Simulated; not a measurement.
All-electron atom: Au IV in [Xe] 4f14 5d8. Method: Dirac Kohn-Sham, PBE, spin-unpolarised, spherical densities, finite nucleus; open shells are shared between the two j in proportion to 2j + 1; Fermi nuclear charge, rms radius 5.4371 fm; computed with a radial shooting solver on a logarithmic mesh with Libxc functionals.

Spin-orbit splittings of the eigenvalues, e(l+1/2) - e(l-1/2), with zeta = 2 splitting/(2l+1) and mean radii in bohr:

shell,occ.,splitting (eV),zeta (eV),<r> j=l-1/2,<r> j=l+1/2
2p,6,1835,1224,0.05798,0.06653
3p,6,405.0,270.0,0.1736,0.1893
3d,10,87.06,34.82,0.1648,0.1696
4p,6,97.13,64.75,0.4094,0.4434
4d,10,18.09,7.237,0.4519,0.4630
4f,14,3.814,1.090,0.4948,0.5018
5p,6,16.76,11.17,0.9970,1.090
5d,8,1.850,0.7399,1.409,1.454
6p,0,2.140,1.427,2.642,2.852

Run time: the calculation behind this took 0.24 s of wall time on one thread (processor not recorded).
